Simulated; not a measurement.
All-electron atom: Zn V in [Ar] 3d8 (the NIST ground configuration).

All-electron calculation, scalar-relativistic Kohn-Sham, LDA (Slater exchange, Perdew-Wang correlation), spin-unpolarised, spherical densities, point nucleus. Program: a radial shooting solver on a logarithmic mesh with Libxc functionals.

Energy parts (hartree):
| part | energy |
|---|---|
| total | -1788.46935 |
| kinetic | 1816.41674 |
| electron-nucleus | -4249.57590 |
| Hartree | 711.45004 |
| exchange-correlation | -66.76023 |

Orbitals (lengths in bohr, moments of r in powers of bohr):
\begin{tabular}{lrrrrr}
orbital & occ. & eigenvalue (hartree) & <r^4> & <r^2> & <r> \\ \hline
1s & 2 & -351.8683 & 0.00002998 & 0.003415 & 0.05038 \\
2s & 2 & -44.99848 & 0.006369 & 0.06058 & 0.2266 \\
2p & 6 & -39.38357 & 0.004707 & 0.04830 & 0.1985 \\
3s & 2 & -7.13651 & 0.4383 & 0.5226 & 0.6734 \\
3p & 6 & -5.45358 & 0.5615 & 0.5719 & 0.6977 \\
3d & 8 & -2.70766 & 1.231 & 0.7476 & 0.7728 \\
\end{tabular}

The highest occupied level is 3d at -73.679 eV. For comparison, the ionisation energy in NIST's Atomic Spectra Database is 83 eV (semi-empirical). In exact Kohn-Sham theory the highest level is minus the ionisation energy, but local and semilocal functionals leave it too shallow, through self-interaction and a potential that decays too fast; potentials with the right tail come closer. Summed over all electrons, <r^2> = 10.88 bohr^2, which gives a Langevin (diamagnetic) susceptibility term of -8.61 x 10^-6 cm^3/mol.

Beside tabulated values, note that spin-unpolarised runs miss the spin-polarisation part of the exchange energy of open shells.

The calculation behind this needed 0.12 s of wall time on one thread (processor not recorded).
